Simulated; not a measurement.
Md41+, configuration [Kr] 4d10 4f14 (the NIST ground configuration). All-electron calculation, scalar-relativistic Kohn-Sham, PBE, spin-unpolarised, spherical densities, finite nucleus; Fermi nuclear charge, rms radius 5.89 fm (estimated from 0.836 A^(1/3) + 0.57 fm). Program: a radial shooting solver on a logarithmic mesh with Libxc functionals.

Normalised radial functions P(r) = r R(r), r in bohr:

```
   r/bohr * 4p (the largest magnitude, 2.11, reaches the edge; | marks zero)
 0.001021                             *
 0.001298                             *
  0.00165                             *
 0.002114                             |*
 0.002688                             |*
 0.003417                             |*
 0.004343                             | *
 0.005521                             |  *
 0.007019                             |   *
 0.008923                             |    *
  0.01134                             |      *
  0.01442                             |        *
  0.01833                             |          *
  0.02349                             |           *
  0.02986                             |           *
  0.03796                             |        *
  0.04826                             |  *
  0.06135                        *    |
  0.07799                *            |
  0.09915            *                |
    0.126                 *           |
   0.1602                             |*
   0.2037                             |                *
    0.259                             |                          *
   0.3318                             |                        *
   0.4218                             |               *
   0.5363                             |      *
   0.6817                             | *
   0.8667                             *
```

4p: eigenvalue -2844.9 eV, 2 radial nodes at r = 0.0534, 0.158 bohr, <r> = 0.295 bohr, 90 % of the charge inside 0.424 bohr.

Cost: the run behind this needed 0.12 s on one thread (processor not recorded).
